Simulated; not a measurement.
C2H10N2Sn (`[CH3][Sn]([CH3])([NH2])[NH2]`), 15 atoms. Total charge 0; spin multiplicity 1. Correlated methods include outer-core shells of Sn, which these sets cover unevenly. Sn takes the def2 core potential. All runs use 4 threads of an Arm Neoverse V2 on a shared host. Correlated methods freeze the cores.

Question: Give the basis size and wall time and peak host memory of each of these runs. direct RPA on PBE orbitals/def2-TZVPP energy; RKS ωB97X-V/def2-TZVPP energy; RKS ωB97M-V/def2-QZVPP energy; RHF-MP2/def2-QZVPP energy; RKS B97M-V/def2-TZVPP energy; RKS PBE0-D4/def2-SVP energy; RKS PBE0-D4/def2-QZVPP energy; RKS ωB97M-V/def2-TZVPP energy and forces; RKS ωB97M-V/def2-SVP energy; RKS revPBE-D4/def2-TZVPP energy; RKS PBE0-D4/def2-TZVP relaxation (9 steps); RHF-CCSD(T)/def2-SVP energy. (Estimate.)

Answer: Computed: Other jobs shared the machine, so times are rough.

| level | job | functions | wall time | peak host memory (GiB) |
| --- | --- | --- | --- | --- |
| RKS PBE0-D4/def2-SVP | energy | 132 | 1.6 s | 0.35 |
| RKS revPBE-D4/def2-TZVPP | energy | 314 | 3 s | 0.45 |
| RKS ωB97M-V/def2-SVP | energy | 132 | 7 s | 0.48 |
| RKS B97M-V/def2-TZVPP | energy | 314 | 12 s | 0.57 |
| direct RPA on PBE orbitals/def2-TZVPP | energy | 314 | 12 s | 1.1 |
| RKS ωB97X-V/def2-TZVPP | energy | 314 | 12 s | 1.2 |
| RKS PBE0-D4/def2-QZVPP | energy | 610 | 14 s | 2.6 |
| RKS ωB97M-V/def2-TZVPP | energy and forces | 314 | 18 s | 1.4 |
| RHF-CCSD(T)/def2-SVP | energy | 132 | 24 s | 1.1 |
| RKS ωB97M-V/def2-QZVPP | energy | 610 | 32 s | 2.9 |
| RKS PBE0-D4/def2-TZVP | relaxation (9 steps) | 234 | 38 s | 0.73 |
| RHF-MP2/def2-QZVPP | energy | 610 | 40 s | 5 |
